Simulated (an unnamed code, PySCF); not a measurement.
Gas-phase reaction 2 R1 → P1, each structure at its B3LYP-D3(BJ)/def2-TZVP stationary point, reached from a drawn start (curvature not checked).
P1, H6N2 (SMILES N.N) (charge 0, multiplicity 1, Z-matrix in Å and degrees):
```
N
H 1 1.0135
H 1 1.0135 2 107.28
H 1 1.0157 2 107.72 3 -115.68
H 4 2.1251 1 98.14 2 -122.58
N 5 1.0157 4 98.15 1 180.00
H 6 1.0135 5 107.72 4 122.58
H 6 1.0135 7 107.28 5 -115.68
```
R1: NH3 (SMILES N), charge 0, multiplicity 1.

```json
[
 {"level": "HF/aug-cc-pVTZ", "reaction energy (kcal/mol)": "-1.30", "minus CCSD(T)/CBS(aug-cc-pVTZ, aug-cc-pVQZ)": "1.82"},
 {"level": "HF/aug-cc-pVQZ", "reaction energy (kcal/mol)": "-1.29", "minus CCSD(T)/CBS(aug-cc-pVTZ, aug-cc-pVQZ)": "1.84"},
 {"level": "revPBE/def2-TZVPPD", "reaction energy (kcal/mol)": "-1.53", "minus CCSD(T)/CBS(aug-cc-pVTZ, aug-cc-pVQZ)": "1.59"},
 {"level": "revPBE-D4/def2-TZVPPD", "reaction energy (kcal/mol)": "-3.03", "minus CCSD(T)/CBS(aug-cc-pVTZ, aug-cc-pVQZ)": "0.10"},
 {"level": "r2SCAN/def2-TZVPPD", "reaction energy (kcal/mol)": "-3.00", "minus CCSD(T)/CBS(aug-cc-pVTZ, aug-cc-pVQZ)": "0.12"},
 {"level": "PBE0/def2-TZVPPD", "reaction energy (kcal/mol)": "-2.80", "minus CCSD(T)/CBS(aug-cc-pVTZ, aug-cc-pVQZ)": "0.33"},
 {"level": "PBE0-D3(BJ)/def2-TZVPPD", "reaction energy (kcal/mol)": "-3.33", "minus CCSD(T)/CBS(aug-cc-pVTZ, aug-cc-pVQZ)": "-0.20"},
 {"level": "PBE0-D4/def2-TZVPPD", "reaction energy (kcal/mol)": "-3.32", "minus CCSD(T)/CBS(aug-cc-pVTZ, aug-cc-pVQZ)": "-0.19"},
 {"level": "M06-2X/def2-TZVPPD", "reaction energy (kcal/mol)": "-3.20", "minus CCSD(T)/CBS(aug-cc-pVTZ, aug-cc-pVQZ)": "-0.07"},
 {"level": "CAM-B3LYP-D3(BJ)/def2-TZVPPD", "reaction energy (kcal/mol)": "-3.32", "minus CCSD(T)/CBS(aug-cc-pVTZ, aug-cc-pVQZ)": "-0.19"},
 {"level": "CAM-B3LYP-D4/def2-TZVPPD", "reaction energy (kcal/mol)": "-3.37", "minus CCSD(T)/CBS(aug-cc-pVTZ, aug-cc-pVQZ)": "-0.24"},
 {"level": "wB97X-V/def2-TZVPPD", "reaction energy (kcal/mol)": "-3.09", "minus CCSD(T)/CBS(aug-cc-pVTZ, aug-cc-pVQZ)": "0.04"},
 {"level": "B2PLYP/def2-TZVPPD", "reaction energy (kcal/mol)": "-2.66", "minus CCSD(T)/CBS(aug-cc-pVTZ, aug-cc-pVQZ)": "0.47"},
 {"level": "B2PLYP-D4/def2-TZVPPD", "reaction energy (kcal/mol)": "-3.08", "minus CCSD(T)/CBS(aug-cc-pVTZ, aug-cc-pVQZ)": "0.05"},
 {"level": "MP2/aug-cc-pVDZ", "reaction energy (kcal/mol)": "-3.38", "minus CCSD(T)/CBS(aug-cc-pVTZ, aug-cc-pVQZ)": "-0.25"},
 {"level": "MP2/aug-cc-pVQZ", "reaction energy (kcal/mol)": "-3.19", "minus CCSD(T)/CBS(aug-cc-pVTZ, aug-cc-pVQZ)": "-0.06"},
 {"level": "MP2/CBS(aug-cc-pVTZ, aug-cc-pVQZ)", "reaction energy (kcal/mol)": "-3.17", "minus CCSD(T)/CBS(aug-cc-pVTZ, aug-cc-pVQZ)": "-0.04"},
 {"level": "SCS-MP2/aug-cc-pVTZ", "reaction energy (kcal/mol)": "-2.81", "minus CCSD(T)/CBS(aug-cc-pVTZ, aug-cc-pVQZ)": "0.32"},
 {"level": "CCSD/aug-cc-pVTZ", "reaction energy (kcal/mol)": "-2.92", "minus CCSD(T)/CBS(aug-cc-pVTZ, aug-cc-pVQZ)": "0.21"},
 {"level": "CCSD(T)/CBS(aug-cc-pVTZ, aug-cc-pVQZ)", "reaction energy (kcal/mol)": "-3.13", "minus CCSD(T)/CBS(aug-cc-pVTZ, aug-cc-pVQZ)": "0.00"}
]
```

 The comparison column counts from a level with limits of its own.

P less R. No zero-point or thermal terms. One arrangement of each flexible species, with no search for the lowest. No counterpoise correction.

Correlated levels freeze the cores. CBS: X⁻³ extrapolation of the correlation energy, Hartree–Fock from the larger set.

Run with the unnamed code (Gaussian basis) for Hartree–Fock, density functionals and correlated methods; PySCF for M06-2X and the D3/D4 terms. No computed number here is a measurement.

The unnamed code is a program for electronic structure.
